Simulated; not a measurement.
C3+, configuration [He] 2s1 (the NIST ground configuration).

Method: scalar-relativistic Kohn-Sham, r2SCAN, spin-polarised, spherical densities, finite nucleus; open shells are filled with parallel spins first; meta-GGA in the generalised Kohn-Sham scheme; Fermi nuclear charge, rms radius 2.4702 fm; computed with a radial shooting solver on a logarithmic mesh with Libxc functionals.

Energy parts (hartree):
| part | energy |
|---|---|
| total | -34.79023 |
| kinetic | 34.77072 |
| electron-nucleus | -74.91323 |
| Hartree | 9.35274 |
| exchange-correlation | -4.00046 |

Orbitals (lengths in bohr, moments of r in powers of bohr):
| orbital | occ. | eigenvalue (hartree) | <r^2> | <r> | <1/r> | <r^4> |
|---|---|---|---|---|---|---|
| 1s up | 1 | -12.34515 | 0.09714 | 0.2680 | 5.684 | 0.02491 |
| 1s down | 1 | -12.31191 | 0.09731 | 0.2685 | 5.671 | 0.02462 |
| 2s up | 1 | -2.13410 | 1.897 | 1.275 | 1.131 | 6.022 |
| 2p up | 0 | -1.79327 | 1.757 | 1.207 | 1.047 | 5.807 |

The highest occupied level is 2s up at -58.072 eV. Summed over all electrons, <r^2> = 2.091 bohr^2, which gives a Langevin (diamagnetic) susceptibility term of -1.66 x 10^-6 cm^3/mol.

Run on one thread of a shared host, so times are rough (AMD EPYC 7R43 64-Core Processor): 0.11 s of CPU time, 0.11 s wall, 18 iterations on 2189 mesh points.
